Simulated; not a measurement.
The same substitution along the group B, Al, Ga.

Computed with an electronic-structure code on PBE0-D4/def2-TZVP structures; ΔE is electronic, products minus reactants. CCSD(T)/CBS is the MP2 limit (def2-TZVPP, def2-QZVPP) plus CCSD(T) − MP2 in def2-TZVPP, frozen cores. This one scheme is used for every species. DFT in def2-TZVPP. B3LYP here is the variant with VWN-RPA as its local correlation; programs differ in this. For Ga outer-core shells are correlated without core-valence functions, which leaves a few kJ/mol of doubt a bond. Scalar relativity is left out up to krypton. Each species was taken in one conformer, which may not be the lowest. Close contacts that the SMILES don't draw, and that count in the energies: S···B 2.15 Å in `CBCS`; S···Al 2.50 Å in `[CH3][AlH][CH2]S`; S···Ga 2.67 Å in `[CH3][GaH][CH2]S`.

| reaction | MP2/CBS(def2) (kJ/mol) | B3LYP-D4 (kJ/mol) | B2PLYP (kJ/mol) | CCSD(T)/CBS(def2) (kJ/mol) |
| --- | --- | --- | --- | --- |
| `CBCS` + `OC=S` → `S=COCS` + `BC` | 109 | 91 | 93 | 100 |
| `[CH3][AlH][CH2]S` + `OC=S` → `S=COCS` + `[CH3][AlH2]` | 101 | 86 | 88 | 95 |
| `[CH3][GaH][CH2]S` + `OC=S` → `S=COCS` + `[CH3][GaH2]` | 87 | 66 | 69 | 80 |

Largest T1 diagnostic: 0.018, for `OC=S`.

Wall times of runs on species here (5 to 11 atoms): PBE0-D4/def2-TZVPP single point (8 runs), 1.2 to 6.5 s each; PBE0-D4/def2-TZVP vibrational analysis (7 runs), 22 s to 3.7 min each. They ran on 2 to 4 threads of various Arm Neoverse and Intel Xeon processors (where recorded). Some hosts were shared, so the times are rough. The program was a development build.
